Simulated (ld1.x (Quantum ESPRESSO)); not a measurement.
## Pseudopotential generation for silver: TM semilocal, PBE, scalar-relativistic.

silver (Ag), norm-conserving Troullier–Martins (semilocal form), made with ld1.x (Quantum ESPRESSO) 7.5 (PBE, scalar-relativistic). Core [Ar] 3d10, reference 4s2 4p6 4d10 5s1 5p0. Waves: 4s (bound): rc 0.85 bohr; 4d (bound): rc 1.75 bohr; 4p (bound): rc 0.90 bohr. Local part: the p channel. Core correction: none.

Occupied shells without a wave of their own: 5s. They enter only through the test configuration that unscreens the potential.

All-electron outer shells of the reference configuration (PBE, scalar-relativistic, ld1.x):

| shell | level (eV) | outermost node (bohr) | outermost maximum (bohr) |
| --- | --- | --- | --- |
| 3p | -557.49 | 0.15 | 0.32 |
| 3d | -358.48 | – | 0.27 |
| 4s | -95.05 | 0.44 | 0.82 |
| 4p | -58.57 | 0.44 | 0.87 |
| 4d | -7.44 | 0.43 | 1.04 |
| 5s | -4.40 | 1.11 | 2.49 |
| 5p | -0.74 | 1.25 | 3.86 |

Calculated quality:

- Cutoffs needed: 180 Ry and 300 Ry (the cutoffs (Ry, on a coarse ladder) from which the occupation-weighted sum of valence levels, in a spherical-Bessel basis at the reference potential, stays within 10 and 1 mRy of its value at 400 Ry)
- Ghost test: no extra level below or beside the all-electron valence levels (s, d, p tested); the semilocal form is local in each channel, so this says nothing of the separable form that plane-wave codes build from it (spherical-Bessel basis up to 400 Ry, 20 bohr box)
- Largest excitation error: -247 meV (all-electron minus pseudo) for 4s2 4p6 4d8 5s0 5p0, out of 7 test configurations

Generation and tests took about 1.9 s on one core of a shared server CPU.
